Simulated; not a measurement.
An input meant for Al₇Sb₆H₂₂⁻, a cluster cut from wurtzite AlSb (hydrogen-capped) (charge -1, singlet; atoms displaced at random, 0.03 Å in each coordinate).

```yaml
crystal:
  periodic: [false, false, false]
  atoms:
    - {symbol: Al, position_ang: [-2.240883, -4.137456, -0.423921]}
    - {symbol: Sb, position_ang: [-4.106742, -2.341822, 0.467706]}
    - {symbol: Al, position_ang: [-4.545412, 0.172294, -0.335829]}
    - {symbol: Al, position_ang: [2.178758, -4.097067, -0.364415]}
    - {symbol: Sb, position_ang: [-0.005507, -2.497095, -0.068425]}
    - {symbol: Al, position_ang: [0.047935, 0.030819, -1.079862]}
    - {symbol: Sb, position_ang: [-2.179390, 1.286987, -0.051640]}
    - {symbol: Al, position_ang: [-2.435218, 3.999477, -0.406055]}
    - {symbol: Sb, position_ang: [4.148195, -2.387203, 0.497260]}
    - {symbol: Al, position_ang: [4.612155, 0.162452, -0.398974]}
    - {symbol: Sb, position_ang: [2.208619, 1.238496, -0.093356]}
    - {symbol: Al, position_ang: [2.448436, 3.934631, -0.414536]}
    - {symbol: Sb, position_ang: [0.023412, 4.728253, 0.437034]}
    - {symbol: H, position_ang: [-2.137915, -5.352217, 0.612531]}
    - {symbol: H, position_ang: [-2.432502, -4.351076, -1.980713]}
    - {symbol: H, position_ang: [-5.630503, -3.228874, 0.615002]}
    - {symbol: H, position_ang: [-3.896493, -2.234042, 2.129296]}
    - {symbol: H, position_ang: [-5.002431, 0.044059, -2.019343]}
    - {symbol: H, position_ang: [-5.700284, 0.783556, 0.584188]}
    - {symbol: H, position_ang: [2.038921, -5.351103, 0.598148]}
    - {symbol: H, position_ang: [2.480187, -4.237657, -1.927229]}
    - {symbol: H, position_ang: [-0.032123, -2.143300, 1.594025]}
    - {symbol: H, position_ang: [-0.057895, 0.000009, -2.665207]}
    - {symbol: H, position_ang: [-1.905814, 1.116608, 1.594842]}
    - {symbol: H, position_ang: [-2.486932, 4.268193, -1.947393]}
    - {symbol: H, position_ang: [-3.566198, 4.511329, 0.624165]}
    - {symbol: H, position_ang: [5.585024, -3.270068, 0.604779]}
    - {symbol: H, position_ang: [3.929329, -2.234878, 2.194243]}
    - {symbol: H, position_ang: [4.902506, 0.077503, -1.934907]}
    - {symbol: H, position_ang: [5.666054, 0.760683, 0.598594]}
    - {symbol: H, position_ang: [1.948410, 1.086870, 1.584510]}
    - {symbol: H, position_ang: [2.497757, 4.291151, -1.983801]}
    - {symbol: H, position_ang: [3.554439, 4.509245, 0.649724]}
    - {symbol: H, position_ang: [0.021461, 4.481714, 2.207625]}
    - {symbol: H, position_ang: [0.019518, 6.439661, 0.575897]}
basis:
  gaussian: {orbitals: def2-SVPD, fitting: {mean_field: def2-universal-jkfit}}
total_charge: -1
magnetization: {spin_polarized: true, initial_magnetization: 8}
hamiltonian: {xc: {name: PBE0-DH}}
scf: {omitted_lower_state_checks: [starts]}
output: {forces: true}
```

```sh
$ dft run in.yaml --threads 2 --pin off --events-out ev --progress --plain --max-ram 22528MiB --backend cuda --devices 0, --max-vram 18GiB
```

Shortened log:

```
Functional definition: PBE0-DH
2600 factors; integrals over basis functions are off by at most 3.9e-1 eV
mean field evaluation 1: about -85683.4154 eV, gradient 2.4e1 eV
mean field evaluation 2: about -85683.4156 eV, gradient 2.4e1 eV
mean field evaluation 4: about -85687.7105 eV, gradient 1.3e1 eV
mean field evaluation 8: about -85690.1668 eV, gradient 9.7e-1 eV
mean field evaluation 16: about -85690.3273 eV, gradient 1.3e0 eV
mean field -85690.36699797 eV, -3149.0629041584 hartree, gradient 2.8e-6 eV, S^2 20.044229; 0 other end points of the search recorded, 0 dependent functions left out
59 core orbitals not correlated: weight in the atoms' cores, before any rotation towards them, 1.000 or more for the frozen orbitals, at most 0.000 for the correlated occupied ones
reference -85690.36709736 eV, -3149.0629078112 hartree; 71, 63 occupied and 406, 414 virtual orbitals, 2600 factors
second order -49.89819969 eV of doubles, -0.00000000 eV of singles
Total energy: -85696.60437233 eV, -3149.2921234382 hartree
Atom 0 at    -2.240883    -4.137456    -0.423921 Å, force    -0.562835    -0.599069     0.290368 eV/Å
Atom 1 at    -4.106742    -2.341822     0.467706 Å, force     0.634405     0.084833    -0.359927 eV/Å
Atom 2 at    -4.545412     0.172294    -0.335829 Å, force    -2.033123    -0.660156    -1.647624 eV/Å
Atom 3 at     2.178758    -4.097067    -0.364415 Å, force     0.493513    -0.457281    -0.053120 eV/Å
Atom 4 at    -0.005507    -2.497095    -0.068425 Å, force     0.031756     0.502365    -0.066493 eV/Å
Atom 5 at     0.047935     0.030819    -1.079862 Å, force     0.736342    -0.287325    -0.245907 eV/Å
Atom 6 at    -2.179390     1.286987    -0.051640 Å, force     0.050412     0.309493    -0.012774 eV/Å
Atom 7 at    -2.435218     3.999477    -0.406055 Å, force    -0.200243     0.917598     0.383594 eV/Å
Atom 8 at     4.148195    -2.387203     0.497260 Å, force    -0.978758     0.508352     0.249439 eV/Å
Atom 9 at     4.612155     0.162452    -0.398974 Å, force     0.789825    -0.369724     0.235263 eV/Å
Atom 10 at     2.208619     1.238496    -0.093356 Å, force    -0.570739    -0.632079     0.044557 eV/Å
Atom 11 at     2.448436     3.934631    -0.414536 Å, force     0.509537     1.471452     0.114288 eV/Å
Atom 12 at     0.023412     4.728253     0.437034 Å, force     0.055137    -0.960051     1.001985 eV/Å
Atom 13 at    -2.137915    -5.352217     0.612531 Å, force    -0.127532     0.010437    -0.042435 eV/Å
Atom 14 at    -2.432502    -4.351076    -1.980713 Å, force     0.098628     0.050600    -0.091405 eV/Å
Atom 15 at    -5.630503    -3.228874     0.615002 Å, force    -0.317826    -0.284366     0.160367 eV/Å
Atom 16 at    -3.896493    -2.234042     2.129296 Å, force     0.056396    -0.003406     0.217060 eV/Å
Atom 17 at    -5.002431     0.044059    -2.019343 Å, force     0.656958     0.224515     1.330285 eV/Å
Atom 18 at    -5.700284     0.783556     0.584188 Å, force     0.011313     0.063914     0.191831 eV/Å
Atom 19 at     2.038921    -5.351103     0.598148 Å, force     0.137001    -0.103179     0.071744 eV/Å
Atom 20 at     2.480187    -4.237657    -1.927229 Å, force    -0.140211     0.001980     0.047154 eV/Å
Atom 21 at    -0.032123    -2.143300     1.594025 Å, force    -0.028532    -0.076108    -0.050899 eV/Å
Atom 22 at    -0.057895     0.000009    -2.665207 Å, force    -0.066278     0.106603     0.014326 eV/Å
Atom 23 at    -1.905814     1.116608     1.594842 Å, force     0.153818    -0.014103     0.297799 eV/Å
Atom 24 at    -2.486932     4.268193    -1.947393 Å, force    -0.079458    -0.064662    -0.347264 eV/Å
Atom 25 at    -3.566198     4.511329     0.624165 Å, force     0.117902    -0.015591    -0.089557 eV/Å
Atom 26 at     5.585024    -3.270068     0.604779 Å, force     0.507114    -0.374413     0.065907 eV/Å
Atom 27 at     3.929329    -2.234878     2.194243 Å, force     0.054423    -0.009386    -0.377847 eV/Å
Atom 28 at     4.902506     0.077503    -1.934907 Å, force    -0.028734    -0.004687    -0.385364 eV/Å
Atom 29 at     5.666054     0.760683     0.598594 Å, force     0.345336     0.111427     0.236040 eV/Å
Atom 30 at     1.948410     1.086870     1.584510 Å, force    -0.024134     0.076092    -0.122982 eV/Å
Atom 31 at     2.497757     4.291151    -1.983801 Å, force     0.053751    -0.260687     0.205663 eV/Å
Atom 32 at     3.554439     4.509245     0.649724 Å, force    -0.264130    -0.123687    -0.307845 eV/Å
Atom 33 at     0.021461     4.481714     2.207625 Å, force    -0.007560     0.128354    -1.174590 eV/Å
Atom 34 at     0.019518     6.439661     0.575897 Å, force    -0.063475     0.731946     0.218366 eV/Å
Dipole moment:     0.269288    -0.006017     0.789261 e Å
Checks for a lower state left out: starts
```

(1) What is wrong with this run?

Results:

(1) The spin is set far too high (8 unpaired electrons typed, 0 in the singlet as meant). The run converged. The result belongs to that input, not to the species as meant.

Run time: the calculation behind this (35 atoms in its input) needed 53 s on one NVIDIA H100 GPU, with 2 threads of AMD EPYC 7R13. The host and GPU were shared, so the time is rough. The program was a development build.
